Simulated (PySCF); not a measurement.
# NMR parameters of Zr(SMe)4

Zr(SMe)4, C4H12S4Zr, point group C1.

Cartesian coordinates in Å; atom numbers follow the order of the lines, from 1:
```xyz
21

Zr    0.0476    0.0949   -0.0576
S     0.2324   -0.1506    2.3433
C     1.0190   -1.8017    2.2013
H     0.9258   -2.2355    1.1897
H     0.5185   -2.4845    2.9009
H     2.0845   -1.7274    2.4538
S     2.2850    0.2561   -0.9462
C     1.4797    0.2646   -2.5918
H     1.8395   -0.5874   -3.1830
H     1.7003    1.2076   -3.1090
H     0.3715    0.1739   -2.5508
S    -1.1844    2.1317   -0.4356
C     0.0596    3.2615    0.2971
H    -0.4499    3.9005    1.0308
H     0.4978    3.8831   -0.4947
H     0.8722    2.7280    0.8162
S    -1.2345   -1.6975   -1.0810
C    -2.6002   -1.7798    0.1396
H    -2.3279   -1.3171    1.1006
H    -2.8417   -2.8366    0.3153
H    -3.4816   -1.2678   -0.2685
```

GIAO calculations in PySCF 2.14 on the PBE0-D3(BJ)/def2-SVP structure: isolated species, scalar relativity only through the core potential, equivalent atoms averaged; basis pcSseg-1 (def2-TZVP on Zr).

(1) Give the isotropic shieldings (ppm) with KT2, PBE0.

(2) And the chemical shifts, against references computed in the same way?

(3) Which part of the shielding of S2/S7/S12/S17 depends on the functional?

Results:

(1) 
```
                                      atoms                       environment    KT2   PBE0
                              S2/S7/S12/S17            sulfur bonded to C, Zr    200    214
                              C3/C8/C13/C18           carbon bonded to S, 3 H  169.2  172.4
H4/H5/H6/H9/H10/H11/H14/H15/H16/H19/H20/H21  hydrogen on a carbon bonded to S  28.47  28.69
                         HOMO–LUMO gap (eV)                                 –   2.90   4.84
```

(2) 
```json
{"atoms": "S2/S7/S12/S17", "nucleus, reference": "$^{33}$S, CS2", "KT2": "319", "PBE0": "282"}
{"atoms": "C3/C8/C13/C18", "nucleus, reference": "$^{13}$C, TMS", "KT2": "14.0", "PBE0": "12.0"}
{"atoms": "H4/H5/H6/H9/H10/H11/H14/H15/H16/H19/H20/H21", "nucleus, reference": "$^{1}$H, TMS", "KT2": "2.71", "PBE0": "2.58"}
```

(3) Diamagnetic: KT2 1064, PBE0 1061 ppm; paramagnetic: KT2 -864, PBE0 -848 ppm. The diamagnetic part, set mainly by inner electrons, hardly moves; the paramagnetic part goes with low-lying magnetically allowed excitations and carries the spread.

Zr is described by an effective core potential, so it has no shielding of its own here; spin–orbit effects on the atoms bonded to it, which can be large, are absent, and the values of these neighbours are rough. The averaged S atoms aren't alike in the static structure (σ from 175 to 231 ppm); the average presumes fast exchange among these sites.

Wall times with 21 atoms in the input: PBE0/pcSseg-1 Zr:def2-TZVP NMR shielding, 86 s; KT2/pcSseg-1 Zr:def2-TZVP NMR shielding, 2.6 min. They ran on one thread of Arm Neoverse V2. This isn't a like-for-like benchmark. The hosts were shared with other jobs.
